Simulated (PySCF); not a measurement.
Telling isomers of C₅H₈O₂Si apart by NMR

[PySCF 2.14.0 with density-fitted response routines: PBE0/pcSseg-1 with gauge-including orbitals; GFN2-xTB structure; single conformer; no solvent model; averaged over atoms made equivalent by symmetry, fast rotation or ring inversion; relativity neglected]

References, each an isolated molecule treated in the same way: TMS for 1H, 13C. Where no couplings were computed, multiplicities follow the n + 1 count of equivalent neighbours, and m marks all less simple cases (inequivalent or close neighbours, rings, F or P nearby). Shifts are as computed. Against solution values, carbons near 30 ppm lie about +3 ppm off and those near 130 ppm about +5 ppm. Of 1211 compounds with measured shifts, 218 miss one by over three times the rms of a fit or turn the order of signals round; such compounds aren't used in these exercises. OH and NH positions are gas-phase values without hydrogen bonding to other molecules.

(1) Tabulate the signals of `Cc1ccc(O[SiH3])o1`, `C=C1OCC=C[SiH2]O1`, `CC#CCC(=O)O[SiH3]`, `C=C1O[SiH2]C=C[C@H]1O` and their relative energies.

(2) What is the quickest way to tell Cc1ccc(O[SiH3])o1 from C=C1O[SiH2]C=C[C@H]1O?

(3) What is the quickest way to tell CC#CCC(=O)O[SiH3] from C=C1O[SiH2]C=C[C@H]1O?

(4) What is the quickest way to tell Cc1ccc(O[SiH3])o1 from CC#CCC(=O)O[SiH3]?

Results:

(1) 
| SMILES | carbon types | δC | δH | E rel. (kcal/mol) |
| --- | --- | --- | --- | --- |
| Cc1ccc(O[SiH3])o1 | 2×C 2×CH 1×CH3 | 162.6, 145.3, 115.5, 90.8, 16.4 | 6.20 (m, 1H), 5.44 (m, 1H), 5.05 (s, 3H), 2.32 (s, 3H) | 0.0 |
| C=C1OCC=C[SiH2]O1 | 1×C 2×CH 2×CH2 | 174.4, 158.2, 128.7, 84.2, 77.7 | 6.79 (m, 1H), 6.01 (m, 1H), 5.17 (m, 2H), 4.81 (m, 2H), 4.06 (m, 1H), 3.95 (m, 1H) | 13.7 |
| CC#CCC(=O)O[SiH3] | 3×C 1×CH2 1×CH3 | 174.7, 86.7, 78.4, 30.4, 4.8 | 4.79 (s, 3H), 3.25 (s, 2H), 2.02 (s, 3H) | 16.9 |
| C=C1O[SiH2]C=C[C@H]1O | 1×C 3×CH 1×CH2 | 165.1, 165.0, 129.1, 93.5, 73.2 | 7.20 (m, 1H), 6.08 (m, 1H), 5.36 (m, 1H), 5.17 (m, 1H), 4.83 (m, 1H), 4.74 (m, 1H), 4.61 (m, 1H), 1.13 (br s, 1H) | 13.7 |

Energies are electronic energies at PBE0/pcSseg-1 on these geometries, without zero-point or thermal terms, each for the one conformer computed, which needn't be the lowest.

(2) Both give the same number of carbon signals, but DEPT or the intensities differ. The first has a methyl carbon on an aromatic ring (CH3) at 16.4 ppm, the second a β carbon of an enol-ether or enamine type C=C (CH2) at 93.5 ppm. Their most deshielded carbons lie at 162.6 and 165.1 ppm. In the proton spectra the most deshielded non-exchanging signals are 6.20 (m, 1H) and 7.20 (m, 1H).

(3) Both give the same number of carbon signals, but DEPT or the intensities differ. The first has an alkyne carbon (C) at 86.7 ppm, the second an alkene CH at 165.0 ppm. Their most deshielded carbons lie at 174.7 and 165.1 ppm. In the proton spectra the most deshielded non-exchanging signals are 4.79 (s, 3H) and 7.20 (m, 1H).

(4) Both give the same number of carbon signals, but DEPT or the intensities differ. The first has an aromatic CH at 115.5 ppm, the second an alkyne carbon (C) at 78.4 ppm. Their most deshielded carbons lie at 162.6 and 174.7 ppm. In the proton spectra the most deshielded non-exchanging signals are 6.20 (m, 1H) and 4.79 (s, 3H).

Timing: 4 timed runs behind this (PBE0/pcSseg-1 NMR shielding; inputs of 16 atoms) needed 24 to 75 s of wall time each, on one thread of various Arm Neoverse and Intel Xeon processors. The hosts were shared, so the times are rough.
